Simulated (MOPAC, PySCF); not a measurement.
C4H8BN, SMILES `B/C=C/C=C/N`, neutral singlet in the gas phase. 

Cartesian coordinates (Å):
```xyz
14

B      3.0613    -0.4046    -0.4318
C      1.6679     0.0148    -0.8342
C      0.6157    -0.1374     0.0167
C     -0.7377     0.2177    -0.2327
C     -1.7018     0.0215     0.6960
N     -3.0180     0.2913     0.5548
H      3.2367    -0.8812     0.6586
H      4.0032    -0.2801    -1.1645
H      1.4531     0.4526    -1.8093
H      0.8230    -0.5741     0.9946
H     -0.9926     0.6556    -1.1949
H     -1.4320    -0.4164     1.6531
H     -3.3484     0.7879    -0.2534
H     -3.6303     0.2525     1.3470
```
Charge 0, multiplicity 1.

All levels are single points at this geometry (PBE0-D4/def2-TZVP); Pople sets use spherical d functions. Orbital energies aren't observables, and empty levels follow the basis.

M06-2X/6-31G* in PySCF gives HOMO (eV) = -6.64.

Estimate the HOMO (eV) from each of these levels: B3LYP-D3(BJ)/def2-TZVP in PySCF; PBE0-D4/def2-TZVP in PySCF; SVWN5/6-31G* in PySCF; HF/STO-3G in PySCF; PM7 in MOPAC.


```csv
level,HOMO (eV)
B3LYP-D3(BJ)/def2-TZVP in PySCF,-5.79
PBE0-D4/def2-TZVP in PySCF,-5.98
SVWN5/6-31G* in PySCF,-4.94
HF/STO-3G in PySCF,-5.74
PM7 in MOPAC,-8.37
```
